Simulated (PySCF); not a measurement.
C4H6, SMILES C1CCC=1. Atoms are numbered in the order given.

```xyz
10

C      0.0000     0.6719    -0.8142
C      0.0000    -0.6719    -0.8142
C      0.0000    -0.7848     0.6995
C      0.0000     0.7848     0.6995
H      0.0000     1.4247    -1.6076
H      0.0000    -1.4247    -1.6076
H      0.8948    -1.2492     1.1479
H     -0.8948    -1.2492     1.1479
H     -0.8948     1.2492     1.1479
H      0.8948     1.2492     1.1479
```
Charge 0, spin multiplicity 1.

The structure is a stationary point at B3LYP-D3(BJ)/def2-SVP.

Two levels are set side by side: PBE/pcSseg-1 (PySCF) and HF/pcSseg-1 (PySCF). GIAO shifts against TMS (¹H), TMS (¹³C) at the same level; non-relativistic, no solvent, atoms listed together averaged. Differences are taken from unrounded values.

| quantity | HF |
|---|---|
| δ(¹³C) of C1, C2 (ppm) | 149.8 |
| δ(¹³C) of C3, C4 (ppm) | 31.8 |
| δ(¹H) of H5, H6 (ppm) | 6.57 |
| δ(¹H) of H7, H8, H9, H10 (ppm) | 2.81 |

Q: What does PBE give, and how far is it from HF? (The exact figures need the calculation; the answer reports its results.)

A: 
| quantity | PBE | PBE minus HF |
|---|---|---|
| δ(¹³C) of C1, C2 (ppm) | 147.4 | -2.4 |
| δ(¹³C) of C3, C4 (ppm) | 38.4 | 6.6 |
| δ(¹H) of H5, H6 (ppm) | 6.56 | -0.02 |
| δ(¹H) of H7, H8, H9, H10 (ppm) | 3.02 | 0.21 |

Rough cost on one machine, each run with all the roots and properties that it gave: HF against PBE within a factor of 2.
